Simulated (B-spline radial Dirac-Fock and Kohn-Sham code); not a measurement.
**Isotope-shift constants of the inner levels of Ac³⁺**

System: actinium as Ac³⁺, configuration [Xe] 4f14 5d10 6s2 6p6.

Model: first-order field-shift and mass-shift constants from Dirac-Fock ground and hole states with a Fermi nucleus; the mass shift has no relativistic recoil terms. Program: a radial atomic solver. A binding energy shifts by δE = F·δ⟨r²⟩ + (K_N + K_S)·δ(1/M); F is taken for a change of radius at fixed skin thickness and so holds the higher radial moments.

| level | F (meV/fm²) |
| --- | --- |
| K (1s) | -3146 |
| L1 (2s) | -515.5 |
| L2 (2p1/2) | -27.78 |
| L3 (2p3/2) | 18.51 |
| M1 (3s) | -121.0 |
| M2 (3p1/2) | -7.006 |
| M3 (3p3/2) | 5.636 |
| M4 (3d3/2) | 5.295 |
| M5 (3d5/2) | 4.949 |

The mass shift is not given and not included below: at this Z its relativistic corrections are large. It matters little for K lines but can be comparable with the field shift of L lines.

Values without a named source are computed, but for edge energies of neutral atoms, which are taken from tables.
